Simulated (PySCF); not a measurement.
A series of related molecules.

All values: PBE0/pcSseg-1 (PySCF) at GFN2-xTB geometries, gas phase, one conformer each.

Question: Rank by the highest IAO charge on any atom, highest value first.
A. `[SiH3]S[Si@H](Cl)[SiH]1CC=CC1`
B. `C=C[Si@@H](Cl)[SiH]1CC=CC1`
C. `C1C=CC[SiH]1[SiH2]Cl`
D. `[Si@@H](Cl)(C#CC)[SiH]1CC=CC1`

Answer: D (+0.668 e), B (+0.651 e), A (+0.608 e), C (+0.590 e).

All values together:

```json
{"SMILES": "Cl[SiH2][SiH]1CC=CC1", "change": "parent", "formula": "C4H9ClSi2", "μ (D)": "1.92", "HOMO (eV)": "-7.22", "LUMO (eV)": "-0.60", "lowest IAO charge (e)": "-0.537 (C)", "highest IAO charge (e)": "+0.590 (Si)", "lowest Hirshfeld charge (e)": "-0.162 (C)", "highest Hirshfeld charge (e)": "+0.282 (Si)"}
{"SMILES": "[SiH3]S[Si@H](Cl)[SiH]1CC=CC1", "change": "H on Si replaced by SSiH3", "formula": "C4H11ClSSi3", "μ (D)": "1.19", "HOMO (eV)": "-7.25", "LUMO (eV)": "-0.82", "lowest IAO charge (e)": "-0.534 (C)", "highest IAO charge (e)": "+0.608 (Si)", "lowest Hirshfeld charge (e)": "-0.192 (S)", "highest Hirshfeld charge (e)": "+0.299 (Si)"}
{"SMILES": "ClC(Cl)[Si@@H](Cl)[SiH]1CC=CC1", "change": "H on Si replaced by CHCl2", "formula": "C5H9Cl3Si2", "μ (D)": "2.38", "HOMO (eV)": "-7.31", "LUMO (eV)": "-0.88", "lowest IAO charge (e)": "-0.533 (C)", "highest IAO charge (e)": "+0.649 (Si)", "lowest Hirshfeld charge (e)": "-0.162 (C)", "highest Hirshfeld charge (e)": "+0.275 (Si)"}
{"SMILES": "C=C[Si@@H](Cl)[SiH]1CC=CC1", "change": "H on Si replaced by vinyl", "formula": "C6H11ClSi2", "μ (D)": "1.61", "HOMO (eV)": "-7.13", "LUMO (eV)": "-0.60", "lowest IAO charge (e)": "-0.534 (C)", "highest IAO charge (e)": "+0.651 (Si)", "lowest Hirshfeld charge (e)": "-0.163 (C)", "highest Hirshfeld charge (e)": "+0.280 (Si)"}
{"SMILES": "CC#C[Si@@H](Cl)[SiH]1CC=CC1", "change": "H on Si replaced by propynyl", "formula": "C7H11ClSi2", "μ (D)": "2.55", "HOMO (eV)": "-7.11", "LUMO (eV)": "-0.72", "lowest IAO charge (e)": "-0.536 (C)", "highest IAO charge (e)": "+0.668 (Si)", "lowest Hirshfeld charge (e)": "-0.195 (C)", "highest Hirshfeld charge (e)": "+0.283 (Si)"}
```

Conformers: `[Cl:1][SiH2:2][SiH:3]1[CH2:4][CH:5]=[CH:6][CH2:7]1` with Cl1–Si2–Si3–C4 68°; `[SiH3:1][S:2][Si@H:3]([Cl:4])[SiH:5]1[CH2:6][CH:7]=[CH:8][CH2:9]1` with Si1–S2–Si3–Cl4 -57°, S2–Si3–Si5–C6 134°; `[Cl:1][CH:2]([Cl:3])[Si@@H:4]([Cl:5])[SiH:6]1[CH2:7][CH:8]=[CH:9][CH2:10]1` with Cl1–C2–Si4–Cl5 68°, C2–Si4–Si6–C7 -177°; `[CH2:1]=[CH:2][Si@@H:3]([Cl:4])[SiH:5]1[CH2:6][CH:7]=[CH:8][CH2:9]1` with C1–C2–Si3–Cl4 -4°, C2–Si3–Si5–C6 -144°; `[CH3:1][C:2]#[C:3][Si@@H:4]([Cl:5])[SiH:6]1[CH2:7][CH:8]=[CH:9][CH2:10]1` with C3–Si4–Si6–C7 67°.

Question: Give the shifts from the parent, `Cl[SiH2][SiH]1CC=CC1`.

Answer: 
```tsv
SMILES	change in μ (D)	change in HOMO (eV)	change in LUMO (eV)
[SiH3]S[Si@H](Cl)[SiH]1CC=CC1	-0.73	-0.03	-0.22
ClC(Cl)[Si@@H](Cl)[SiH]1CC=CC1	+0.46	-0.09	-0.28
C=C[Si@@H](Cl)[SiH]1CC=CC1	-0.31	+0.09	0.00
CC#C[Si@@H](Cl)[SiH]1CC=CC1	+0.63	+0.11	-0.12
```

Cost: 5 timed runs behind this (PBE0/pcSseg-1 NMR shielding; inputs of 16 to 21 atoms) took 65 s to 2.5 min of wall time each (median 1.8 min), on one thread of Arm Neoverse N1. The hosts were shared with other jobs, which can slow a run.
